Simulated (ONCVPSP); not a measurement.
**What one change does to a pseudopotential (Ra (Z = 88), ONCV)**

Ra, optimised norm-conserving Vanderbilt (ONCV), made with ONCVPSP 4.0.1 (LDA (Perdew-Zunger), scalar-relativistic). Core [Xe] 4f14 5d10, reference 6s2 6p6 7s2. Waves: 6s+7s: rc 2.95 bohr, ncon 5, nbas 9, qcut 4.5 1/bohr, 2 projectors; 6p: rc 2.10 bohr, ncon 3, nbas 7, qcut 4.5 1/bohr, 2 projectors, debl 3.1 Ha; d scattering state at 0.13 Ha: rc 3.05 bohr, ncon 4, nbas 8, qcut 3.7 1/bohr, 2 projectors, debl 1.1 Ha. Local part: polynomial inside 1.65 bohr (lpopt 5, dvloc0 0 Ha). Core correction: Teter function, fcfact 5.75, rcfact 1.55.

In the d channel the program set the typed energies aside and used 0.050, 1.150 Ha.

Change: core correction Teter function, fcfact 5.75, rcfact 1.14.

Cutoffs: the cutoffs (Ha) at which the residual kinetic energy of the hardest occupied pseudo-wave falls to 1 and 0.1 mHa per electron; they do not see the model core or the augmentation charge, which bear on the density cutoff. Errors are all-electron minus pseudo energies relative to the spin-unpolarised reference configuration.

Question: Predict the effect on cutoff, ghosts and configuration errors.

Answer: The potential gets neither clearly harder nor softer (8.6 Ha and 17 Ha → 8.6 Ha and 17 Ha); both files keep a bound ghost (s); of the 4 tests that both files solve, the error grows in 0 and shrinks in 3 by more than 15 % and 0.3 meV (median size 2.2 → 1.6 meV). A model core, the more so a compact one, raises the density cutoff, which this test does not measure.

```tsv
quantity	base	changed
cutoff, loose	8.6 Ha	8.6 Ha
cutoff, tight	17 Ha	17 Ha
bound ghosts	s	s
GHOST(+) flags under 300 eV	p at 109.8 eV	p at 109.8 eV
error for 6s2 6p6 7s1, meV [ΔE 5.65 eV]	-1.8	-1.3
error for 6s2 6p6 7s0, meV [ΔE 16.00 eV]	-9.9	-5.1
error for 6s2 6p6 7s1.5, meV [ΔE 2.26 eV]	-0.5	-0.4
error for 6s2 6p6 6d0.5 7s1.5, meV [ΔE 1.00 eV]	-2.6	-2.0
s: phases at 2.99 bohr within 0.05 rad from the reference energy up to (Ha; the scan ends near 5)	3.1	3.1
p: phases at 2.14 bohr within 0.05 rad from the reference energy up to (Ha; the scan ends near 5)	3.3	3.3
d: phases at 3.10 bohr within 0.05 rad from the reference energy up to (Ha; the scan ends near 5)	n/a	n/a
rms error of d²Exc/dni dnj with the model core, mHa	1.97	1.79
```

 A true bound ghost makes a file unfit for plane-wave use even where its test errors are small: the radial tests pick states by their node count and pass the ghost by.

Time and hardware: of two timed runs behind this, the shorter needed 4.3 s of wall time and the longer 4.4 s, on one thread (processor not recorded).
